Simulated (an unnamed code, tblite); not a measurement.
Removing and adding an electron: Ti(OiPr)Cl3 (C3H7Cl3OTi). Charge 0, multiplicity 1. Geometry: r2SCAN-D4/def2-SVP. The unnamed code, gas phase; energy differences of separate SCF runs; the oxidised species was run as a doublet alone; the reduced species was run as a doublet alone.

```xyz
15

Ti   -2.064    0.984   -0.324
O    -0.748    0.282    0.543
C     0.499   -0.407    0.651
C     1.621    0.604    0.493
C     0.530   -1.525   -0.378
H     0.513   -0.833    1.672
H     1.573    1.068   -0.504
H     2.597    0.108    0.606
H     1.541    1.396    1.253
H    -0.335   -2.192   -0.253
H     0.505   -1.103   -1.396
H     1.450   -2.119   -0.267
Cl   -3.456   -0.628   -0.854
Cl   -1.200    1.842   -2.152
Cl   -3.027    2.523    0.910
```

The xTB rows come from tblite. LC-ωPBE has ω = 0.4 bohr⁻¹.

```csv
level,−HOMO (eV),vertical IE (eV),−LUMO (eV),vertical EA (eV),HOMO–LUMO gap (eV),IE − EA (eV),remarks
GFN1-xTB,13.05,15.13,10.16,7.53,2.89,7.60,–
PBE-D4/def2-SVP,7.37,–,3.63,0.62,3.74,–,HOMO above zero (-1 doublet)
LC-ωPBE/def2-TZVP,11.70,11.30,0.89,–,10.81,–,–
```

Q: Estimate the rows for GFN2-xTB, PBE0-D4/def2-SVP, PBE0-D4/def2-TZVP.

A: 
```tsv
level	−HOMO (eV)	vertical IE (eV)	−LUMO (eV)	vertical EA (eV)	HOMO–LUMO gap (eV)	IE − EA (eV)	remarks
GFN2-xTB	11.85	14.01	8.84	6.12	3.01	7.89	–
PBE0-D4/def2-SVP	8.86	–	2.98	1.46	5.89	–	HOMO above zero (-1 doublet)
PBE0-D4/def2-TZVP	8.95	10.60	2.95	–	6.00	–	–
```

Run but left out: PBE-D4/def2-TZVP (charge +1 doublet: an occupied level 0.01 eV above an empty one).   A HOMO above zero means that the electron is unbound at that level or that self-interaction error raises the level; the energy of removing that electron tells which. Raw xTB energy differences between charge states are shifted by several eV; the methods need an empirical correction for them. Sets without diffuse functions give affinities that are too small.

Wall-clock times with 15 atoms in the input: PBE-D4/def2-SVP single point in the unnamed code (2 runs), 4.1 to 23 s each on 4 threads; PBE0-D4/def2-SVP single point in the unnamed code (2 runs), 5.5 to 32 s each on 4 threads; LC-wPBE/def2-TZVP single point in the unnamed code (2 runs), 9.5 to 58 s each on 4 threads; PBE0-D4/def2-TZVP single point in the unnamed code (2 runs), 16 to 75 s each on 4 threads. They ran on Arm Neoverse V1. The hosts were shared, and the unnamed code was a development build.
